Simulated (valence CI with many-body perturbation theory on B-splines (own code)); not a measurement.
Rf LXXII in three bases

Calculated by configuration interaction combined with many-body perturbation theory (CI+MBPT): five valence electrons over a frozen Dirac-Fock core [Ar] 3d10, a basis of 9 s, 9 p, 8 d, 6 f, 3 g, 1 h functions for each j, with the one-electron correlation potential Σ1, the two-electron term Σ2, the three-electron term Σ3, Breit, model QED; selected CI, second order for the rest, scaled by the run's own slope (own B-spline code, finite nucleus).

The last digits are not significant, and no measured levels were compared; by estimate large intervals hold to a few tenths of a per cent, small ones and those within an open d or f shell to about a per cent. Among the levels kept, up to 690 cm⁻¹ of a level comes from second order outside the variational space, and about a tenth of that is noise between levels of different J, which matters for small intervals.

The reference run has the lowest level (4s^2 4p1/2^2 4p3/2) J=3/2 and an ionisation energy of 5393.22 eV. Its largest variational space holds 20000 state functions.

Levels are named by their leading jj configuration (3d3/2^4 stands for four electrons in 3d with j = 3/2), which in mixed levels can hold well under half, so a name can repeat and another be missing. Letters in brackets count levels of one name in rising energy.

Changed runs:
A. basis 6 s, 6 p, 5 d, 3 f, 1 g
B. basis 5 s, 5 p, 4 d, 2 f

Excitation energies of the reference run in cm⁻¹, and shifts in cm⁻¹:

```
                             Level  Reference      A      B
        (4s^2 4p1/2^2 4d3/2) J=3/2    2150140   +138   +989
        (4s^2 4p1/2^2 4d5/2) J=5/2    3200230   +195  +1192
        (4s^2 4p1/2 4p3/2^2) J=3/2    4872380   -237   -793
        (4s^2 4p1/2 4p3/2^2) J=5/2    4936380    -89   -242
        (4s^2 4p1/2 4p3/2^2) J=1/2    5029640    -22    +39
        (4s^2 4p1/2^2 4f5/2) J=5/2    5519760   +944  +3906
        (4s^2 4p1/2^2 4f7/2) J=7/2    5848390  +1081  +4151
        (4s 4p1/2^2 4p3/2^2) J=5/2    6390120   -246   -783
        (4s 4p1/2^2 4p3/2^2) J=1/2    6591060    -90   -137
        (4s 4p1/2^2 4p3/2^2) J=3/2    6604760   -126   -213
(4s^2 4p1/2 4p3/2 4d3/2) J=5/2 [a]    7005160   -121    -17
(4s^2 4p1/2 4p3/2 4d3/2) J=3/2 [a]    7018620   -156   -129
            Ionisation energy (eV)    5393.22  -0.06  -0.20
```

Run times: 3 timed runs behind this needed 28 to 58 s of wall time each, on one thread of Arm Neoverse V2. The hosts were shared with other jobs.
